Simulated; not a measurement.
Compounds of B with 3 ligands, in which Br is traded for H. Quantity: electronic atomisation energy to ground-state atoms, in kcal/mol. Each molecule is optimised on its own at B3LYP-D3(BJ)/def2-TZVP. Valence correlation only, unless marked. UHF or UKS for open shells. Spin-orbit coupling is left out. Frozen are the shells of the preceding noble gas and the d and f shells that filled before the atom's block. Non-relativistic. Basis-set limits of correlation are two-point, X^-3; Hartree-Fock from the larger set. The first level has limits of its own: it lacks core correlation, which all-electron functionals hold.

```csv
n(H),species (SMILES),"CCSD(T)/CBS(aug-cc-pVTZ,aug-cc-pVQZ)",PBE/def2-TZVPD,PBE0-D4/def2-TZVPD (unnamed code + dftd4)
0,BrB(Br)Br,274.8,288.6,285.4
1,BrBBr,280.4,289.5,287.1
2,BBr (BH2Br),?,?,?
3,B (BH3),280.4,278.2,279.2
```

### Question
Fit a straight line through the known rows at each level by least squares, predict the withheld row (n(H) = 2), and compare with the run.

### Answer

- The known rows have mean n(H) = 1.33333 and Σ(n(H) - mean)² = 4.6667.
- CCSD(T)/CBS(aug-cc-pVTZ,aug-cc-pVQZ): mean 278.533, Σ(n(H) - mean)(y - mean) = 7.467, slope 1.600 kcal/mol a step; the line gives 278.533 + (1.600)×(2 - 1.33333) = 279.6; the run gives 282.1, +2.5 from the line, whose largest residual on the known rows is 2.4.
- PBE/def2-TZVPD: mean 285.433, Σ(n(H) - mean)(y - mean) = -17.633, slope -3.778 kcal/mol a step; the line gives 285.433 + (-3.778)×(2 - 1.33333) = 282.9; the run gives 285.8, +2.9 from the line, whose largest residual on the known rows is 2.8.
- PBE0-D4/def2-TZVPD: mean 283.900, Σ(n(H) - mean)(y - mean) = -10.900, slope -2.336 kcal/mol a step; the line gives 283.900 + (-2.336)×(2 - 1.33333) = 282.3; the run gives 284.8, +2.5 from the line, whose largest residual on the known rows is 2.4.
- PBE minus the first level along the series: +13.8, +9.1, +3.7, -2.2 kcal/mol.
